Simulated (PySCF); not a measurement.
# Ac⁶⁶⁺: ionisation energy

Ac⁶⁶⁺ [Ar] 3d5 [3d3/2^4 3d5/2^1, M_J = 5/2] → Ac⁶⁷⁺ [Ar] 3d4 [3d3/2^4, M_J = 0], as a difference of total energies. Computed with PySCF 2.14 in an uncontracted even-tempered set (15 s from 23 bohr⁻², ratio 2.8; 13 p from 29 bohr⁻², ratio 2.8; 8 d from 29 bohr⁻², ratio 2.8; 3 f from 97 bohr⁻², ratio 3), with the two-component X2C-1e Hamiltonian. Correlated levels: [Ne] frozen; the 72 highest virtual spinors dropped. "Screened" scales the spin-orbit matrix elements by Boettger's factors to mimic the two-electron term; Breit and QED terms are absent.

```tsv
method	ionisation energy (eV)
GHF (spin-free)	7702.8
GMP2 (spin-free)	7702.7
GHF (screened spin-orbit)	7600.8
GMP2 (screened spin-orbit)	7600.6
```

Breit and QED terms and the two-electron picture change are absent.

The spin-free rows relax to the high-spin LS determinant and lack the spin-orbit shift.

The labels give the starting determinants; with spin-orbit coupling the two ends relaxed to ⟨J²⟩ = 8.75, ⟨L²⟩ = 7.14, ⟨S²⟩ = 2.65 and ⟨J²⟩ = 0.00, ⟨L²⟩ = 2.54, ⟨S²⟩ = 2.54.

For comparison: 7600 ± 40 eV (theoretical estimate listed by NIST; NIST Atomic Spectra Database, ionization energies).
